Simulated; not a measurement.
Reactions of `CCCC#CCCCC`.

Computed with an electronic-structure code on PBE0-D4/def2-TZVP structures; ΔE is electronic, products minus reactants. CBS: MP2 limit from def2 TZ/QZ plus the TZ coupled-cluster correction, frozen cores. This one scheme is used for every species. Functionals use def2-TZVPP. Elements past krypton have def2 core potentials. For As, I, Sb, Sn outer-core shells are correlated without core-valence functions, which leaves a few kJ/mol of doubt a bond. Scalar relativity is left out up to krypton. Each species was taken in one conformer, which may not be the lowest.

```json
{"reaction": "`CCCC#CCCCC` + H₂O → `CCCO` + `CC#CCCC`", "CCSD(T)/CBS(def2) (eV)": "0.53"}
{"reaction": "`CCCC#CCCCC` + `[NH2][SbH2]` → `CC[NH][SbH2]` + `CCC#CCCC`", "CCSD(T)/CBS(def2) (eV)": "?"}
{"reaction": "`CCCC#CCCCC` + H–F → `CCCF` + `CC#CCCC`", "CCSD(T)/CBS(def2) (eV)": "0.46"}
{"reaction": "`CCCC#CCCCC` + NH₃ → `CCCN` + `C#CCCCC`", "CCSD(T)/CBS(def2) (eV)": "?"}
{"reaction": "`CCCC#CCCCC` + `[SiH3][AsH2]` → `CC[AsH][SiH3]` + `CCC#CCCC`", "CCSD(T)/CBS(def2) (eV)": "-0.04"}
{"reaction": "`CCCC#CCCCC` + `[OH][SnH3]` → `CC[O][SnH3]` + `CC#CCCCC`", "CCSD(T)/CBS(def2) (eV)": "0.46"}
{"reaction": "`CCCC#CCCCC` + `[NH2][SbH2]` → `CC[NH][SbH2]` + `CC#CCCCC`", "CCSD(T)/CBS(def2) (eV)": "0.29"}
{"reaction": "`CCCC#CCCCC` + `CC(C)(C)O` → `CCCCOC(C)(C)C` + `C#CCCC`", "CCSD(T)/CBS(def2) (eV)": "0.60"}
{"reaction": "`CCCC#CCCCC` + HI → `CCCI` + `C#CCCCC`", "CCSD(T)/CBS(def2) (eV)": "0.14"}
{"reaction": "`CCCC#CCCCC` + `CCCC` → `CCCCCCCC` + `C#CCCC`", "CCSD(T)/CBS(def2) (eV)": "?"}
```

Q: Fill in the missing values. (Estimate.)

A: Computed: `CCCC#CCCCC` + `[NH2][SbH2]` → `CC[NH][SbH2]` + `CCC#CCCC`: +0.30 eV; `CCCC#CCCCC` + NH₃ → `CCCN` + `C#CCCCC`: +0.59 eV; `CCCC#CCCCC` + `CCCC` → `CCCCCCCC` + `C#CCCC`: +0.23 eV.

Largest T1 diagnostic: 0.014, for `[OH][SnH3]`.

Wall times of runs on species here (2 to 27 atoms): PBE0-D4/def2-TZVPP single point (24 runs), 0.15 to 7 s each on 2 to 6 threads, plus one NVIDIA H100 GPU for 7 of the runs; PBE0-D4/def2-TZVP vibrational analysis (16 runs), 0.8 s to 3.4 min each on 2 to 4 threads, plus one NVIDIA H100 GPU for 2 of the runs. They ran on various AMD EPYC, Arm Neoverse and Intel Xeon processors (where recorded). Some hosts and some GPUs were shared with other jobs. The program was a development build.
